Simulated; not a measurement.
Input (wB97X-V/def2-TZVPD):

Input:
```yaml
crystal:
  periodic: [false, false, false]
  atoms:
    - {symbol: Ta, position_ang: [0.00000000, 0.00000000, 0.00000000]}
    - {symbol: O, position_ang: [-0.00000000, -0.00000000, -1.90186068]}
    - {symbol: H, position_ang: [-0.00000000, -0.00000000, -2.85548913]}
    - {symbol: O, position_ang: [0.00000000, 0.00000000, 1.90186068]}
    - {symbol: H, position_ang: [0.00000000, 0.00000000, 2.85548913]}
basis:
  gaussian:
    orbitals: def2-TZVPD
hamiltonian:
  xc: {name: wB97X-V}
total_charge: -1
magnetization: {spin_polarized: true, initial_magnetization: 2}
```

Output:

```
Functional definition: wB97X-V
integrals: 0.08 GiB planned
869 factors; their error is unknown
integrals: 0.11 GiB planned
256 factors; integrals over basis functions are off by at most 3.7e-5 eV
mean field: 0.90 GiB planned
mean field evaluation 1: about -5677.2483 eV, gradient 1.7e1 eV
mean field evaluation 2: about -5677.4951 eV, gradient 1.9e1 eV
mean field evaluation 4: about -5678.5814 eV, gradient 7.2e-1 eV
mean field evaluation 8: about -5678.5953 eV, gradient 5.1e-2 eV
mean field evaluation 16: about -5678.6068 eV, gradient 4.6e-4 eV
mean field -5678.60677485 eV, -208.6849498777 hartree, gradient 3.2e-5 eV, S^2 2.030761; 3 other end points of the search recorded, 0 dependent functions left out
reference -5678.60677438 eV, -208.6849498604 hartree; 17, 15 occupied and 124, 126 virtual orbitals, 869 factors
Total energy: -5678.60677438 eV, -208.6849498604 hartree
```

This state (charge -1, triplet) is run at the relaxed geometry of the species with charge 0 and multiplicity 4.
